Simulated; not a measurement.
Problem. The table gives one normalised radial function P(r) = r R(r) (large component) of Sg in [Rn] 5f14 6d4 7s2 (r in bohr). All-electron calculation, Dirac Kohn-Sham, PBE, spin-unpolarised, spherical densities, point nucleus; open shells fill j = l - 1/2 first. Program: a radial shooting solver on a logarithmic mesh with Libxc functionals.

| r | P |
|---|---|
| 0.0005552 | 0.0000 |
| 0.0007707 | 0.0000 |
| 0.00107 | 0.0000 |
| 0.001485 | 0.0000 |
| 0.002062 | 0.0000 |
| 0.002862 | 0.0000 |
| 0.003973 | 0.0000 |
| 0.005515 | 0.0001 |
| 0.007656 | 0.0002 |
| 0.01054 | 0.0006 |
| 0.01464 | 0.0017 |
| 0.02032 | 0.0050 |
| 0.02821 | 0.0143 |
| 0.03916 | 0.0384 |
| 0.05436 | 0.0953 |
| 0.07546 | 0.2106 |
| 0.1047 | 0.3966 |
| 0.1454 | 0.5975 |
| 0.2002 | 0.6420 |
| 0.278 | 0.3233 |
| 0.3859 | -0.3553 |
| 0.5357 | -1.0051 |
| 0.7436 | -1.1819 |
| 1.032 | -0.8946 |
| 1.433 | -0.4813 |
| 1.989 | -0.1874 |
| 2.762 | -0.0513 |
| 3.803 | -0.0095 |
| 5.279 | -0.0009 |
| 7.329 | 0.0000 |
| 10.17 | 0.0000 |
| 14.12 | 0.0000 |

Which n and l does it have? It may be an empty orbital.

Solution. n = 5, l = 3: the number of nodes gives n - l - 1 = 1, the rise at small r points to l (for j = l - 1/2 the large component starts as r^gamma with gamma = sqrt(l^2 - (Z/c)^2) = 2.90 and the r^(l+1) term takes over further out; the orbital of l - 1 with the same j starts with the same power, but with a larger coefficient, and does not steepen), and the extent must fit the shell. The curve is that of 5f5/2; the two j differ most near the nucleus, where j = l - 1/2 has the larger amplitude, and in heavy atoms j = l - 1/2 is also the more compact. 5f5/2: eigenvalue -30.101 eV, 1 radial node at r = 0.329 bohr, <r> = 0.854 bohr, 90 % of the charge inside 1.32 bohr.

The calculation behind this took 0.23 s of wall time on one thread (processor not recorded).
